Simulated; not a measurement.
All-electron atom: Lv in [Rn] 5f14 6d10 7p6 (a chosen configuration; the ground configuration is not known).

Calculated with a radial shooting solver on a logarithmic mesh with Libxc functionals: Dirac Kohn-Sham, PBEsol, spin-unpolarised, spherical densities, finite nucleus; Fermi nuclear charge, rms radius 6.12 fm (estimated from 0.836 A^(1/3) + 0.57 fm).

Energy parts (Ry):
part                        energy
total                 -104452.5972
kinetic                155745.0593
electron-nucleus      -295360.6868
Hartree                 36652.5460
exchange-correlation    -1489.5157

Orbitals (lengths in bohr, moments of r in powers of bohr; <r^-3> diverges for s and p1/2; r(max) is where P^2 peaks):
orbital,occ.,eigenvalue (Ry),r(max),<r>,<r^2>,<r^-3>
1s1/2,2,-15502.34,0.004765,0.009157,0.0001239,-
2s1/2,2,-3207.523,0.03224,0.03749,0.001744,-
2p1/2,2,-3139.626,0.02033,0.02865,0.001095,-
2p3/2,4,-2161.272,0.03314,0.04281,0.002242,85100
3s1/2,2,-867.3620,0.09353,0.1001,0.01165,-
3p1/2,2,-831.2249,0.08447,0.09194,0.01006,-
3p3/2,4,-593.1836,0.1092,0.1172,0.01603,23550
3d3/2,4,-533.7154,0.08220,0.09964,0.01168,4279
3d5/2,6,-495.0270,0.08809,0.1063,0.01317,2751
4s1/2,2,-252.8820,0.2075,0.2148,0.05239,-
4p1/2,2,-234.5049,0.2013,0.2096,0.05036,-
4p3/2,4,-165.8648,0.2461,0.2553,0.07415,7023
4d3/2,4,-136.6993,0.2320,0.2462,0.06988,1257
4d5/2,6,-126.0829,0.2432,0.2580,0.07649,776.7
4f5/2,6,-87.91107,0.1976,0.2369,0.06464,213.8
4f7/2,8,-84.75037,0.2024,0.2423,0.06750,192.1
5s1/2,2,-68.60021,0.4116,0.4224,0.1999,-
5p1/2,2,-60.12018,0.4134,0.4270,0.2052,-
5p3/2,4,-39.91843,0.4963,0.5147,0.2973,2062
5d3/2,4,-27.42193,0.5098,0.5396,0.3299,338.0
5d5/2,6,-24.64136,0.5322,0.5647,0.3609,204.2
6s1/2,2,-14.14557,0.8033,0.8445,0.7937,-
6p1/2,2,-10.90164,0.8356,0.8899,0.8845,-
5f5/2,6,-9.72076,0.5620,0.6346,0.4654,43.82
5f7/2,8,-9.09339,0.5737,0.6494,0.4873,38.72
6p3/2,4,-6.27755,1.023,1.105,1.364,445.4
6d3/2,4,-2.40296,1.178,1.346,2.057,52.84
6d5/2,6,-1.98221,1.244,1.435,2.339,30.28
7p1/2,2,-0.92766,1.946,2.259,5.772,-
7p3/2,4,-0.38868,2.603,3.118,11.10,43.76

The highest occupied level is 7p3/2 at -5.288 eV. The electron density at the nucleus is 5.043e+07 e/bohr^3. Summed over all electrons, <r^2> = 101.6 bohr^2, which gives a Langevin (diamagnetic) susceptibility term of -80.5 x 10^-6 cm^3/mol. The density falls to 0.001 e/bohr^3 at r = 5.00 bohr.

Timing: the calculation behind this took 0.37 s of wall time on one thread (processor not recorded).
